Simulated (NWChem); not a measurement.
System: AlNH₆; SMILES of its parts N.[AlH3]

```xyz
8

Al     0.0000     0.0000    -0.8165
H      1.1200     1.1200    -1.0749
H      0.4099    -1.5299    -1.0749
H     -1.5299     0.4099    -1.0749
N      0.0000     0.0000     1.2732
H     -0.6726    -0.6726     1.6425
H     -0.2462     0.9188     1.6425
H      0.9188    -0.2462     1.6425
```
Atoms are numbered in this order, from 1.

Program: NWChem. Medium grid unless said otherwise, to which SCAN and Minnesota functionals are sensitive. All runs use the structure optimised with B3LYP/6-31G* (spherical d). Level r2SCAN/def2-TZVP: single points from the atomic guess with DIIS by default; each run changes one setting, and all converged runs end within 0.3 mHa of each other. NWChem's automatic level shift, which a small gap switches on, acted in some of these runs.

Which setting needs the most SCF iterations, or fails (no level shifting; core-Hamiltonian guess; defaults; occupation smearing of 0.005 Ha; DIIS on 20 Fock matrices; level shift of 0.5 Ha throughout)?

core-Hamiltonian guess, with 26 against 6 for the defaults.
```csv
setting,SCF iterations
defaults,6
occupation smearing of 0.005 Ha,6
core-Hamiltonian guess,26
DIIS on 20 Fock matrices,6
level shift of 0.5 Ha throughout,7
no level shifting,6
```
